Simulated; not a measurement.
All-electron atom: Md46+ in [Kr] 4d10 4f9. Method: Dirac Kohn-Sham, exchange-only PBE, spin-unpolarised, spherical densities, finite nucleus; open shells fill j = l - 1/2 first; Fermi nuclear charge, rms radius 5.89 fm (estimated from 0.836 A^(1/3) + 0.57 fm); computed with a radial shooting solver on a logarithmic mesh with Libxc functionals.

Normalised radial functions P(r) = r R(r) (large component), r in bohr:

r            4p3/2    4d5/2   4f7/2
0.0006317   0.0040   0.0000  0.0000
0.0007122   0.0050   0.0000  0.0000
0.000803    0.0062   0.0000  0.0000
0.0009054   0.0078   0.0000  0.0000
0.001021    0.0096   0.0001  0.0000
0.001151    0.0120   0.0001  0.0000
0.001298    0.0148   0.0001  0.0000
0.001463    0.0184   0.0002  0.0000
0.00165     0.0227   0.0002  0.0000
0.00186     0.0281   0.0003  0.0000
0.002097    0.0347   0.0005  0.0000
0.002365    0.0428   0.0006  0.0000
0.002666    0.0527   0.0009  0.0000
0.003006    0.0647   0.0012  0.0000
0.003389    0.0792   0.0017  0.0000
0.003821    0.0968   0.0024  0.0000
0.004309    0.1179   0.0034  0.0000
0.004858    0.1431   0.0047  0.0000
0.005477    0.1731   0.0066  0.0001
0.006176    0.2085   0.0091  0.0001
0.006963    0.2498   0.0126  0.0002
0.007851    0.2977   0.0173  0.0003
0.008852    0.3524   0.0238  0.0004
0.009981    0.4142   0.0325  0.0006
0.01125     0.4826   0.0442  0.0010
0.01269     0.5569   0.0598  0.0015
0.01431     0.6353   0.0804  0.0024
0.01613     0.7152   0.1074  0.0037
0.01819     0.7925   0.1424  0.0056
0.0205      0.8619   0.1871  0.0085
0.0233      0.9193   0.2479  0.0132
0.02628     0.9485   0.3189  0.0197
0.02963     0.9437   0.4053  0.0293
0.0334      0.8948   0.5078  0.0432
0.03766     0.7920   0.6260  0.0630
0.04246     0.6283   0.7577  0.0909
0.04788     0.4011   0.8975  0.1295
0.05398     0.1151   1.0371  0.1822
0.06086    -0.2154   1.1638  0.2526
0.06862    -0.5646   1.2607  0.3445
0.07737    -0.8952   1.3074  0.4615
0.08724    -1.1606   1.2819  0.6063
0.09836    -1.3106   1.1632  0.7795
0.1109     -1.2996   0.9362  0.9788
0.125      -1.0980   0.5963  1.1978
0.141      -0.7031   0.1550  1.4248
0.159      -0.1469  -0.3579  1.6433
0.1792      0.5029  -0.8941  1.8326
0.2021      1.1522  -1.3926  1.9700
0.2278      1.6984  -1.7895  2.0344
0.2569      2.0541  -2.0312  2.0104
0.2896      2.1707  -2.0882  1.8929
0.3266      2.0508  -1.9634  1.6899
0.3682      1.7466  -1.6924  1.4224
0.4151      1.3419  -1.3345  1.1207
0.4681      0.9266  -0.9576  0.8199
0.5278      0.5711  -0.6206  0.5516
0.595       0.3111  -0.3595  0.3375
0.6709      0.1478  -0.1838  0.1852
0.7564      0.0602  -0.0816  0.0897
0.8529      0.0207  -0.0310  0.0378
0.9616      0.0059  -0.0098  0.0136

4p3/2: eigenvalue -3117.8 eV, 2 radial nodes at r = 0.0564, 0.163 bohr, <r> = 0.297 bohr, 90 % of the charge inside 0.427 bohr. 4d5/2: eigenvalue -2742.3 eV, 1 radial node at r = 0.146 bohr, <r> = 0.297 bohr, 90 % of the charge inside 0.434 bohr. 4f7/2: eigenvalue -2342.4 eV, 0 radial nodes, <r> = 0.276 bohr, 90 % of the charge inside 0.414 bohr.

Cost: the run behind this took 0.15 s of wall time on one thread (processor not recorded).
